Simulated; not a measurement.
Ac31+, configuration [Kr] 4d10 4f12.

Method: Dirac Kohn-Sham, LB94 model potential, spin-unpolarised, spherical densities, finite nucleus; open shells fill j = l - 1/2 first; Fermi nuclear charge, rms radius 5.6697 fm; computed with a radial shooting solver on a logarithmic mesh with Libxc functionals.

Energy parts (Ry):
kinetic: 61150.1280
electron-nucleus: -125725.6259
Hartree: 14774.3961
(The LB94 potential has no energy functional, so no total or exchange-correlation energy is given.)

Orbitals (lengths in bohr, moments of r in powers of bohr; <r^-3> diverges for s and p1/2; r(90%) holds 90 % of the orbital's charge):
1s1/2: occ. 2; eigenvalue (Ry) -7943.592; <r^2> 0.0002867; r(90%) 0.0264
2s1/2: occ. 2; eigenvalue (Ry) -1524.795; <r^2> 0.004240; r(90%) 0.0936
2p1/2: occ. 2; eigenvalue (Ry) -1473.863; <r^2> 0.002934; r(90%) 0.0813
2p3/2: occ. 4; eigenvalue (Ry) -1233.042; <r^-3> 31540; <r^2> 0.004100; r(90%) 0.0943
3s1/2: occ. 2; eigenvalue (Ry) -432.8130; <r^2> 0.02732; r(90%) 0.227
3p1/2: occ. 2; eigenvalue (Ry) -409.1987; <r^2> 0.02458; r(90%) 0.219
3p3/2: occ. 4; eigenvalue (Ry) -354.0306; <r^-3> 7742; <r^2> 0.03066; r(90%) 0.243
3d3/2: occ. 4; eigenvalue (Ry) -315.4956; <r^-3> 1377; <r^2> 0.02307; r(90%) 0.218
3d5/2: occ. 6; eigenvalue (Ry) -304.0655; <r^-3> 1078; <r^2> 0.02470; r(90%) 0.225
4s1/2: occ. 2; eigenvalue (Ry) -156.9017; <r^2> 0.1251; r(90%) 0.476
4p1/2: occ. 2; eigenvalue (Ry) -146.2843; <r^2> 0.1245; r(90%) 0.479
4p3/2: occ. 4; eigenvalue (Ry) -131.6545; <r^-3> 2077; <r^2> 0.1504; r(90%) 0.524
4d3/2: occ. 4; eigenvalue (Ry) -114.3682; <r^-3> 350.8; <r^2> 0.1482; r(90%) 0.530
4d5/2: occ. 6; eigenvalue (Ry) -111.5705; <r^-3> 268.5; <r^2> 0.1560; r(90%) 0.543
4f5/2: occ. 6; eigenvalue (Ry) -89.08846; <r^-3> 67.90; <r^2> 0.1426; r(90%) 0.538
4f7/2: occ. 6; eigenvalue (Ry) -88.33266; <r^-3> 63.99; <r^2> 0.1460; r(90%) 0.544

The highest occupied level is 4f7/2 at -1201.8 eV. The electron density at the nucleus is 4.84e+06 e/bohr^3. Summed over all electrons, <r^2> = 4.860 bohr^2, which gives a Langevin (diamagnetic) susceptibility term of -3.85 x 10^-6 cm^3/mol. For comparison, the ionisation energy in NIST's Atomic Spectra Database is 1170 eV (theoretical). In exact Kohn-Sham theory the highest level is minus the ionisation energy, but local and semilocal functionals leave it too shallow, through self-interaction and a potential that decays too fast; potentials with the right tail come closer.

Beside tabulated values, note that spin-unpolarised runs miss the spin-polarisation part of the exchange energy of open shells.

Time and hardware: the run behind this took 0.13 s (wall time) on one thread (processor not recorded).
